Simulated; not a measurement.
Reaction (isomerisation): `C/C=C/C(=O)OC` → `C=C(CC)C(=O)O`

Computed with an electronic-structure code on PBE0-D4/def2-TZVP structures; ΔE is electronic, products minus reactants. CCSD(T)/CBS is the MP2 limit (def2-TZVPP, def2-QZVPP) plus CCSD(T) − MP2 in def2-TZVPP, frozen cores. DFT in def2-TZVPP. Each species was taken in one conformer, which may not be the lowest.

CCSD(T)/CBS gives -40.6 kJ/mol.

(1) Another level gave -33.9 kJ/mol. Which?
A. ωB97X-V/def2-TZVPP
B. MP2/def2-TZVPP
C. BLYP-D4/def2-TZVPP
D. SCS-MP2/def2-TZVPP

Largest T1 diagnostic among the species: 0.014.

## Answers

(1) A. ωB97X-V -33.9, BLYP-D4 -28.6, SCS-MP2/def2-TZVPP -39.4, MP2/def2-TZVPP -44.6 kJ/mol.

In def2-TZVPP, CCSD(T) changes the Hartree–Fock value by −15.6 kJ/mol (the triples alone add −1.0 kJ/mol) and MP2 changes it by −21.1 kJ/mol. From BLYP to BHLYP (50 % exact exchange), in def2-TZVPP and without D4, ΔE moves by −6.4 kJ/mol.

CCSD(T)/CBS has its own doubt, a few kJ/mol and more with outer-core shells, so smaller differences from it don't rank the levels.

Wall-clock times of runs on species here (15 atoms): BLYP-D4/def2-TZVPP single point (2 runs), 3.4 to 3.7 s each; PBE0-D4/def2-TZVP vibrational analysis (2 runs), 2.2 to 4.3 min each. They ran on one NVIDIA H100 GPU, with 2 threads of AMD EPYC 7R13. The hosts and some GPUs were shared with other jobs. The program was a development build.
